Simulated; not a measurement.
A geometry optimisation was started from the structure below. Al(Me)(OiPr), ligands placed rigidly round Al1: bent 120.

```xyz
16

Al     1.6392     0.2399    -1.2489
C      3.4102     0.2399    -0.2264
H      3.4380    -0.5445     0.5333
H      3.6096     1.1898     0.2768
H      4.2408     0.0549    -0.9143
O      0.2059     0.2399    -0.4213
C     -1.0111     0.2466     0.2766
C     -1.2590    -1.1283     0.8897
C     -2.1448     0.6440    -0.6651
H     -0.9313     0.9932     1.0810
H     -1.3122    -1.8776     0.1021
H     -2.1903    -1.1321     1.4512
H     -0.4410    -1.3879     1.5587
H     -1.9454     1.6247    -1.0911
H     -2.2182    -0.0798    -1.4757
H     -3.0904     0.6773    -0.1267
```
Charge 0, spin multiplicity 2.

Method: PBE0/def2-TZVP, unrestricted.

After 35 energy evaluations the energy has fallen by 2.47 kcal/mol and the intended bonds are there, in a shape that is bent, 114°. The end point (C1): very flat minimum (lowest mode 12 cm⁻¹; its symmetry is not resolved).

Final geometry:
Distances (Å): Al1–C2 1.969, Al1–O6 1.693, C2–H3 1.095, C2–H4 1.095, C2–H5 1.091, O6–C7 1.401, C7–C8 1.518, C7–C9 1.518, C7–H10 1.100, C8–H11 1.094, C8–H12 1.093, C8–H13 1.091, C9–H14 1.093, C9–H15 1.094, C9–H16 1.093; angles (°): C2–Al1–O6 114.5, Al1–C2–H3 109.2, Al1–C2–H4 109.2, Al1–C2–H5 112.9, H3–C2–H4 107.8, H3–C2–H5 108.7, H4–C2–H5 108.8, Al1–O6–C7 143.8, O6–C7–C8 109.4, O6–C7–C9 112.1, O6–C7–H10 107.1, C8–C7–C9 111.8, C8–C7–H10 108.1, C9–C7–H10 108.2, C7–C8–H11 110.3, C7–C8–H12 110.9, C7–C8–H13 110.3, H11–C8–H12 108.4, H11–C8–H13 108.3, H12–C8–H13 108.5, C7–C9–H14 110.8, C7–C9–H15 110.5, C7–C9–H16 110.8, H14–C9–H15 108.2, H14–C9–H16 108.2, H15–C9–H16 108.2.

Another start of this set ends 0.47 kcal/mol lower at this level (bent, 115°; that end against this one: another conformation, Al–O–C–C torsions 118/119° against 8/117°; Cs). At the end point <S²> = 0.75. Bonds are judged by distance (1.2 times the sum of covalent radii, 1.32 for bridging hydrogen, 1.5 where pieces are held stiffly; atoms across a flat four-ring of two O, N, S or halogen bridges, and doubly bridged s-block atoms, are not joined).
